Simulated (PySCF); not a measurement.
**The third ionisation energy along the halogens**

All values are computed (PySCF 2.14, energy differences of UHF-based or UKS calculations, no spin-orbit coupling). Values in eV. The last column holds reference values (NIST; (s) semi-empirical, (t) theoretical, else measured). Unmarked ones compare directly (S terms, centres of terms, or small fine structure); those marked * lie between the lowest fine-structure levels and include a spin-orbit shift.

| element | configurations | SCS-MP2 (valence and next inner shell) | MP2 (valence) | CCSD (valence) | CCSD(T) (valence) | LDA | ROHF | reference |
| --- | --- | --- | --- | --- | --- | --- | --- | --- |
| F (x2c-TZVPPall, spin-free X2C) | [He] 2s2 2p3 → [He] 2s2 2p2 | 62.574 | 62.816 | 62.597 | 62.598 | 63.177 | 62.288 | 62.708 (s) * |
| Cl (x2c-TZVPPall, spin-free X2C) | [Ne] 3s2 3p3 → [Ne] 3s2 3p2 | 39.410 | 39.588 | 39.519 | 39.553 | 39.651 | 39.090 | 39.8 ± 0.11 (s) * |
| Br (x2c-TZVPPall, spin-free X2C) | [Ar] 3d10 4s2 4p3 → [Ar] 3d10 4s2 4p2 | 35.068 | 35.173 | 35.137 | 35.163 | 35.315 | 34.750 | 34.871 ± 0.019 * |
| I (x2c-TZVPPall, spin-free X2C) | [Kr] 4d10 5s2 5p3 → [Kr] 4d10 5s2 5p2 | 30.266 | 30.218 | n/a | n/a | 30.468 | 29.888 | 29.57 ± 0.025 * |
| At (x2c-TZVPPall, spin-free X2C) | [Xe] 4f14 5d10 6s2 6p3 → [Xe] 4f14 5d10 6s2 6p2 | 28.665 | 28.621 | 28.631 | 28.647 | 28.896 | 28.282 | 26.58 ± 0.05 (s) * |

For At a determinant mixes LS terms or the coupling is close to jj, so these rows are model values.

"Valence" correlates the outer s and p shells and, in groups 3 to 12 and the f block, the outer d or f shell, open or full, or the next shell where the ion has no valence electron left; the wider scheme adds the next inner shell.
